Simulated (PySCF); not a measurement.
An unknown gives this computed stick spectrum. Computed, not measured: PySCF 2.14.0, density-fitted response routines, TDDFT CAM-B3LYP/def2-SVPD, vertical, gas phase, core orbitals frozen in the response. Geometries: PBE0-D3(BJ)/def2-SVP, one conformer each. Relativistic effects are left out although some hold elements past zinc.

| state | E (eV) | λ (nm) | f |
| --- | --- | --- | --- |
| S1 | 6.20 | 199.8 | 0.0075 |
| S2 | 6.55 | 189.3 | 0.025 |
| S3 | 6.76 | 183.4 | 0.024 |
| S4 | 7.03 | 176.4 | 0.032 |
| S5 | 7.29 | 170.0 | 0.014 |
| S6 | 7.45 | 166.3 | 0.010 |
| S7 | 7.69 | 161.2 | 0.010 |
| S8 | 7.83 | 158.3 | 0.011 |
| S9 | 7.95 | 156.0 | 0.0066 |
| S10 | 7.96 | 155.8 | 0.031 |

Triplets computed (Tamm–Dancoff): 5.97, 6.27, 6.55, 6.78 eV.

Orbital energies (eV): HOMO-3 -10.51, HOMO-2 -9.88, HOMO-1 -8.89, HOMO -7.97, LUMO 1.15, LUMO+1 1.38, LUMO+2 1.67.

Question: Which candidate is it?
A. `[H][Si]([H])(N=C=O)N=C=O`
B. `CN[Si@@H](N)C[SiH3]`
C. `[H][Ge]([H])([C]#N)[C]#N`

Answer: B. Its S1, at 6.20 eV, is the lowest among the candidates; the nearest of the others has S1 at 7.03 eV. S1 is HOMO→LUMO (33%), HOMO→LUMO+2 (24%), HOMO→LUMO+1 (21%). Löwdin shares by element: HOMO nitrogen 55% or more, carbon 19%, silicon 7% or more (atoms not listed hold the other 20%); LUMO silicon 36%, hydrogen 21% or more (atoms not listed hold the other 43%). At the same level the other candidates give, for their lowest levels:
- `[H][Ge]([H])([C]#N)[C]#N`: 7.03 eV (f 0.001); 7.05 eV (f 0.000); 7.37 eV (f 0.000); 7.39 eV (f 0.005); 7.39 eV (f 0.003); T1 5.80 eV; HOMO -11.62, LUMO -0.25 eV
- `[H][Si]([H])(N=C=O)N=C=O`: 7.13 eV (f 0.000); 7.15 eV (f 0.004); 7.46 eV (f 0.003); 7.48 eV (f 0.008); 7.48 eV (f 0.001); T1 6.60 eV; HOMO -10.17, LUMO 0.56 eV

The values belong to the conformer `[CH3:1][NH:2][Si@@H:3]([NH2:4])[CH2:5][SiH3:6]`: C1–N2–Si3–N4 145°, N2–Si3–C5–Si6 29°, H–N4–Si3–N2 156°, H–N4–Si3–N2 -59°.

Time and hardware: 3 timed runs behind this (TDDFT CAM-B3LYP/def2-SVPD; inputs of 7 to 18 atoms) took 12 s to 4.2 min of wall time each, on one thread of Intel Xeon Platinum 8488C (where recorded). Some hosts were shared with other jobs.
